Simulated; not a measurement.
The einsteinium ion Es+ inside a hard spherical wall (all orbitals vanish at R), configuration held at [Rn] 5f11 7s1 and not refilled when levels cross. All-electron calculation, scalar-relativistic Kohn-Sham, PBE, spin-polarised, spherical densities, finite nucleus; open shells are filled with parallel spins first (spin-orbit coupling, left out, can overturn this in heavy ions); Fermi nuclear charge, rms radius 5.85 fm (estimated from 0.836 A^(1/3) + 0.57 fm). Program: a radial shooting solver on a logarithmic mesh with Libxc functionals. Eigenvalues in eV for spin up, with the zero of energy where the potential of the charges vanishes at infinity; a dash marks a level that is unbound or too diffuse for the functional's potential to be trusted. A positive occupied level is held by the wall or, in an anion where self-interaction has pushed it up, behind a barrier. The pressure on the wall is -dE/dV.

R (bohr)	E (hartree)	kinetic (hartree)	e(6s)	e(6p)	e(5f)	e(7s)	e(6d, empty)	e(7p, empty)	pressure (GPa)
free	-33794.3340	41066.318	-65.375	-31.825	-12.029	-9.823	-6.724	-5.404	0
12	-33794.3340	41066.318	-65.374	-31.824	-12.028	-9.823	-6.723	-5.389	0.000214
6	-33794.3058	41066.524	-64.751	-31.236	-11.410	-8.775	-5.875	-2.352	2.22
5	-33794.2373	41066.904	-63.931	-30.490	-10.575	-6.752	-4.583	1.853	11.5
3	-33792.3156	41076.432	-53.774	-20.171	0.862	26.679	13.108	52.476	997
2	-33776.3994	41142.359	-11.764	33.419	45.103	176.79	91.491	237.08	26400
1.5	-33722.0651	41342.125	99.575	177.86	132.25	504.67	275.99	609.79	233000

Time and hardware: 7 timed runs behind this took 0.25 to 0.31 s of wall time each (median 0.3 s), on one thread (processor not recorded).
